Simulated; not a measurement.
Reactions of CH4FIn (`F[CH2][InH2]`).

Computed with an electronic-structure code on PBE0-D4/def2-TZVP structures; ΔE is electronic, products minus reactants. CCSD(T)/CBS adds triple-zeta CCSD(T) − MP2 to the extrapolated MP2 energy (def2 sets, frozen cores). This one scheme is used for every species, atoms too. Open shells (•) are unrestricted, without spin–orbit coupling. Spin–orbit coupling would lower the free atoms: a little for C, F; strongly for In. Elements past krypton have def2 core potentials. For In outer-core shells are correlated without core-valence functions, so the limit isn't a true one: a few kJ/mol of doubt a bond, and 10 to 20 or more in all where bonds break to atoms. One conformer a species, not always the lowest.

(1) Order these by ΔE at CCSD(T)/CBS, lowest first. (Estimate.)
A. `F[CH2][InH2]` + `N=CO` → `O/C=N/CF` + `[InH3]`
B. `F[CH2][InH2]` → `[CH2]` (triplet) + `[F][InH2]`
C. `F[CH2][InH2]` → C• + F• + 4 H• + In•
D. `F[CH2][InH2]` → `[CH]F` + `[InH3]`
E. `F[CH2][InH2]` + `[OH][AlH][SiH3]` → `[OH][InH2]` + `F[CH2][AlH][SiH3]`
F. `F[CH2][InH2]` + H–F → `[F][InH2]` + fluoromethane
G. `F[CH2][InH2]` + NH₃ → `[NH2][InH2]` + fluoromethane
H. `F[CH2][InH2]` + silanol → `[SiH3][O][InH2]` + fluoromethane

Largest T1 diagnostic: 0.018, for `[CH]F`.

Answers

(1) F (-27.9 kcal/mol), H (-25.7 kcal/mol), G (-15.2 kcal/mol), A (-0.4 kcal/mol), E (+19.4 kcal/mol), B (+62.4 kcal/mol), D (+87.0 kcal/mol), C (+475.7 kcal/mol).

Wall times of runs on species here (2 to 10 atoms): PBE0-D4/def2-TZVP relaxation (16 runs), 0.76 to 81 s each; PBE0-D4/def2-TZVP vibrational analysis (16 runs), 1.2 s to 2.8 min each. They ran on 2 threads of various AMD EPYC, Arm Neoverse and Intel Xeon processors (where recorded). Some hosts were shared, and the program was a development build.
